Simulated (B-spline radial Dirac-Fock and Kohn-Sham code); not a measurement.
**K-line shifts caused by a second vacancy in Bk⁵³⁺**

System: berkelium as Bk⁵³⁺, configuration [Kr] 4d8.

Input of the calculation (task.json; shells as n, l, electrons):

```json
{"items": [{
  "Z": 97,
  "q": 53,
  "cfg": [[1, 0, 2], [2, 0, 2], [2, 1, 6], [3, 0, 2], [3, 1, 6], [3, 2, 10], [4, 0, 2], [4, 1, 6], [4, 2, 8]],
  "A": 247,
  "rrms": 5.8153,
  "do": ["binding", "quiet", "double"]
}]}
```

Command: `python xray_run.py task.json out`

Model: Dirac-Fock energy differences between relaxed states, corrected for Breit and QED terms. Program: a B-spline atomic structure program. Each two-hole energy is an average over J within one jj subconfiguration, not an observable level; in light atoms, where LS coupling holds, the j-resolved values are not observed lines, and for a K spectator the Kα1 hypersatellite is nearly forbidden. Correlation and solid-state effects are left out.

Lines without a spectator: Kα2 (K-L2) 107182.0 eV, Kα1 (K-L3) 112119.3 eV, Kβ3 (K-M2) 125465.3 eV, Kβ1 (K-M3) 126654.7 eV. Shifts in eV with one spectator hole (a dash: not computed, or left out as unreliable):

```
spectator hole      Kα2      Kα1      Kβ3      Kβ1
        K (1s)  +1546.3  +1767.3  +2037.7  +2092.8
    L2 (2p1/2)   +226.2   +336.8        –   +567.8
    L3 (2p3/2)   +115.8   +147.8   +331.4        –
    M2 (3p1/2)        –    +61.0   +103.0   +124.5
    M3 (3p3/2)   +21.33        –    +69.5    +75.3
```
